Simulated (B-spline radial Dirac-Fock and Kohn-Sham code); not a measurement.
# Ac: non-radiative channels of the M3 vacancy

System: the Ac atom, configuration [Rn] 6d1 7s2.

These are calculated numbers from an atomic code on a B-spline grid; the model is independent-particle radiative and Coulomb Auger rates from relativistic LDA hole-state orbitals, with Dirac-Fock energies. Kinetic energies are configuration averages from the vacuum level; the two-hole energies are estimated from single-hole states.

```
transition  kinetic energy (eV)  width (meV)  share (%)
   M3-M5N5                 7.28          938        8.5
   M3-M4N6                186.3          204        1.8
   M3-M4N7                193.6          294        2.7
   M3-M5N6                334.8         2620       23.6
   M3-M5N7                345.4         3190       28.8
   M3-M4O3                346.6          127        1.1
   M3-M5O1                391.3          278        2.5
   M3-M5O2                452.6          286        2.6
   M3-M5O3                497.1          315        2.8
   M3-M5O4                590.6         99.7        0.9
   M3-M5O5                597.5          147        1.3
   M3-M5P1                641.0         54.1        0.5
   M3-M5P3                669.0         50.0        0.5
   M3-N1N3               1678.2         78.5        0.7
   M3-N2N3               1829.0         99.4        0.9
   M3-N3N3               2020.8          126        1.1
   M3-N3N4               2270.0          190        1.7
   M3-N3N5               2308.5          246        2.2
   M3-N2N7               2449.3         63.4        0.6
   M3-N3N6               2633.6          183        1.7
   M3-N3N7               2643.2          209        1.9
   M3-N4N7               2891.1         57.9        0.5
   M3-N6N7               3254.9          213        1.9
   M3-N7N7               3264.5         84.7        0.8
```

Coster-Kronig rates are the weakest part of this model and often come out 1.5 to 2.5 times too large. Channels within a few eV of threshold rest on estimated energies and may be closed in reality. The listed channels hold 92 % of the non-radiative rate. Summed by principal shells, of 11.1 eV in all: MMN 65.4 %, MNN 16.2 %, MMO 12.6 %, MNO 3.4 %, MMP 1.7 %, MNP 0.4 %.
